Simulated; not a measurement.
Problem. The mean radii <r> (bohr) of the occupied orbitals of an atom or ion are listed with their occupations. All-electron calculation, Dirac Kohn-Sham, PBE, spin-unpolarised, spherical densities, finite nucleus; Fermi nuclear charge, rms radius of each element as measured or else 0.836 A^(1/3) + 0.57 fm. Program: a radial shooting solver on a logarithmic mesh with Libxc functionals.

orbital  occ.      <r>
1s1/2       2  0.01017
2s1/2       2  0.04172
2p1/2       2  0.03253
2p3/2       4  0.04556
3s1/2       2   0.1103
3p1/2       2   0.1021
3p3/2       4   0.1253
3d3/2       4   0.1069
3d5/2       6   0.1132
4s1/2       2   0.2366
4p1/2       2   0.2321
4p3/2       4   0.2746
4d3/2       4   0.2661
4d5/2       6   0.2775
4f5/2       6   0.2568
4f7/2       8   0.2621
5s1/2       2   0.4672
5p1/2       2   0.4748
5p3/2       4   0.5544
5d3/2       4   0.5824
5d5/2       6   0.6047
6s1/2       2   0.8857
5f5/2       5   0.6692
6p1/2       2   0.9218
5f7/2       4   0.6803

Name the element and its charge.

Solution. Z = 110, darmstadtium, charge +19: Ds19+ in [Hg] 5f(5/2: 5, 7/2: 4) 6p(1/2: 2, 3/2: 0). The 1s radius gives Z: for a bare nucleus <r> = (2 gamma + 1)/(2Z) with gamma = sqrt(1 - (Z/c)^2), 0.009967 bohr for Z = 110, and screening makes it slightly larger (0.01017 here). The occupations add up to 91, and the charge is Z minus that.

Cost: the run behind this took 0.2 s (wall time) on one thread (processor not recorded).
